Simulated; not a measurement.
Question: Name a neutral molecule of B, C, Cl, Si and H with size of the dipole moment (PBE/def2-TZVPP) between 1.70 and 2.00 D and HOMO energy (ωB97M-V/def2-TZVPP) between -10.30 and -10.00 eV (PBE0-D4/def2-TZVP geometry).

Answer: `B[SiH](C)Cl` (1.87 D, -10.15 eV); `CB([SiH3])CCl` (1.87 D, -10.00 eV); `CBC([SiH3])Cl` (2.00 D, -10.11 eV). Other molecules can fit too; these were computed, each in one conformer that needn't be the lowest.

Wall time of a run on species here: PBE0-D4/def2-TZVP vibrational analysis, 2.7 min. It ran on 2 threads of Arm Neoverse V2. Shared host; development build.
